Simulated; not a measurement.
Calculated with an electronic-structure code (gas phase, PBE0-D4/def2-TZVP geometries, no zero-point term in ΔE). CCSD(T)/CBS is the MP2 limit (def2-TZVPP, def2-QZVPP) plus CCSD(T) − MP2 in def2-TZVPP, frozen cores. Functionals use def2-TZVPP. B3LYP here is the variant with VWN-RPA as its local correlation; programs differ in this. HSE06 is defined as in plane-wave codes. Scalar relativity is left out up to krypton. One conformer a species, not always the lowest.

Consider the redistribution: `CBP` + `C[N](C)[ZnH]` → `CN(C)P` + `C[BH][ZnH]`.

`CBP`:

Z-matrix (Å, degrees):
```
C
B 1 1.557
H 1 1.099 2 107.6
H 1 1.096 2 111.1 3 114.2
H 1 1.091 2 115.8 3 -120.8
P 2 1.878 1 123.4 3 122.1
H 2 1.199 1 119.8 3 -65.0
H 6 1.412 2 102.8 1 -143.4
H 6 1.413 2 102.8 1 -40.8
```

`C[N](C)[ZnH]`:

Cartesian coordinates in Å:
```
C 0.258 0.373 -1.238
N 0.045 0.166 0.168
C -0.469 -1.146 0.452
Zn 0.386 1.416 1.439
H 0.648 1.374 -1.441
H 0.978 -0.350 -1.656
H -0.674 0.263 -1.816
H 0.217 -1.940 0.113
H -0.627 -1.291 1.524
H -1.435 -1.327 -0.048
H 0.673 2.463 2.503
```

`CN(C)P`:

Z-matrix (Å, degrees):
```
C
N 1 1.447
H 1 1.102 2 113.0
H 1 1.095 2 109.7 3 -120.2
H 1 1.091 2 109.9 3 120.9
C 2 1.443 1 113.5 3 60.6
P 2 1.700 1 115.7 3 -83.3
H 6 1.091 2 110.0 1 170.7
H 6 1.095 2 109.9 1 51.7
H 6 1.102 2 112.6 1 -68.7
H 7 1.421 2 97.8 1 -167.6
H 7 1.438 2 102.7 1 98.5
```

`C[BH][ZnH]`:

Cartesian coordinates in Å:
```
C -0.736 -0.629 -0.703
B -0.198 0.051 0.589
Zn 1.655 0.992 0.788
H -0.007 -0.907 -1.466
H -1.429 -1.457 -0.528
H -1.358 0.173 -1.146
H -0.967 0.082 1.517
H 3.040 1.696 0.949
```

| level | ΔE (kJ/mol) | difference from CCSD(T)/CBS |
| --- | --- | --- |
| LDA (SPW92) | 97.8 | 9.7 |
| r2SCAN-D4 | 97.5 | 9.4 |
| PBE0-D4 | 87.3 | -0.8 |
| B3LYP-D4 | 84.9 | -3.2 |
| r2SCAN0-D4 | 91.6 | 3.5 |
| HSE06-D4 | 87.8 | -0.3 |
| BHLYP-D4 | 81.0 | -7.1 |
| CAM-B3LYP-D4 | 84.4 | -3.7 |
| B2PLYP | 90.1 | 2.0 |
| revPBE | 91.5 | 3.4 |
| r2SCANh | 95.3 | 7.2 |
| HF/def2-SVP | 83.2 | -4.9 |
| HF/def2-TZVPP | 74.1 | -14.0 |
| HF/def2-QZVPP | 75.1 | -13.0 |
| SCS-MP2/def2-QZVPP | 87.3 | -0.8 |
| CCSD/CBS(def2) | 85.4 | -2.7 |
| CCSD(T)/CBS | 88.1 | 0 |

Largest T1 diagnostic among the species: 0.015.

From BLYP to BHLYP (50 % exact exchange), in def2-TZVPP and without D4, ΔE moves by −8.0 kJ/mol. Leaving LDA and LC-ωPBE aside and taking each functional with its dispersion term where it has one, the values, not all of them listed here, spread over 19.5 kJ/mol, from ωB97M-V to r2SCAN-D4. LDA lies +5.0 kJ/mol from PBE without D4.

CCSD(T)/CBS has its own doubt, a few kJ/mol, so smaller differences from it don't rank the levels.

Wall-clock times of runs on species here (8 to 12 atoms): LC-wPBE/def2-TZVPP single point (4 runs), 2.1 to 2.7 s each; BHLYP-D4/def2-TZVPP single point (4 runs), 2.3 to 3.3 s each; B3LYP-D4/def2-TZVPP single point (4 runs), 3 to 5 s each; B97M-V/def2-TZVPP single point (4 runs), 6.5 to 11 s each; MP2/def2-QZVPP single point (2 runs), 12 to 20 s each; PBE0-D4/def2-TZVP vibrational analysis (4 runs), 62 s to 2 min each. They ran on 2 to 4 threads of various Arm Neoverse and Intel Xeon processors. The hosts were shared, and the program was a development build.
